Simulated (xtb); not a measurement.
ClO (SMILES [O]Cl), doublet, geometry from GFN2-xTB; GFN2-xTB with ALPB(water) (xtb 6.7.1).

Starting point, a job that works:

xtb was given this input:
```
$ xtb mol.xyz --gfn 2 --chrg 0 --uhf 1 --alpb water --json

# file mol.xyz
2

Cl    -0.00000000    -0.00000000    -0.49281646
O      0.00000000     0.00000000     1.04723499
```

It converges to -8.47594 Eh.

Edit:
```diff
-$ xtb mol.xyz --gfn 2 --chrg 0 --uhf 1 --alpb water --json
+$ xtb mol.xyz --gfn 2 --chrg 0 --uhf 2 --alpb water --json
```

Problem. What happens when this is run?

Solution. --uhf was given the multiplicity, not the number of unpaired electrons. The program accepts it and gives the same energy as the correct input, -8.47594 Eh, so here the slip does no harm.

Edit:
```diff
-$ xtb mol.xyz --gfn 2 --chrg 0 --uhf 1 --alpb water --json
+$ xtb mol.xyz --gfn 3 --chrg 0 --uhf 1 --alpb water --json
```

Problem. What happens when this is run?

Solution. --gfn 3 names no method. The program accepts it and gives the same energy as the correct input, -8.47594 Eh, so here the slip does no harm.

Edit:
```diff
 2
-
```

Problem. Predict the outcome of the edited job.

Solution. The XYZ file lacks its comment line. The program stops before any SCF cycle: `-1- Error: Atom number missmatch in xyz file`.

Edit:
```diff
-Cl    -0.00000000    -0.00000000    -0.49281646
-O      0.00000000     0.00000000     1.04723499
+Cl   -0.00000000   -0.00000000   -0.93128814
+O     0.00000000    0.00000000    1.97898732
```

Problem. Predict the outcome of the edited job.

Solution. Coordinates in bohr were typed where the program reads ångström. The run ends without an error, but with the wrong result: -8.28311 Eh against -8.47594 Eh for the correct input (121.0 kcal/mol). Signs: gap 0.33 eV in place of 5.63 eV; gradient norm 0.045 Eh/bohr in place of 0.001 Eh/bohr.
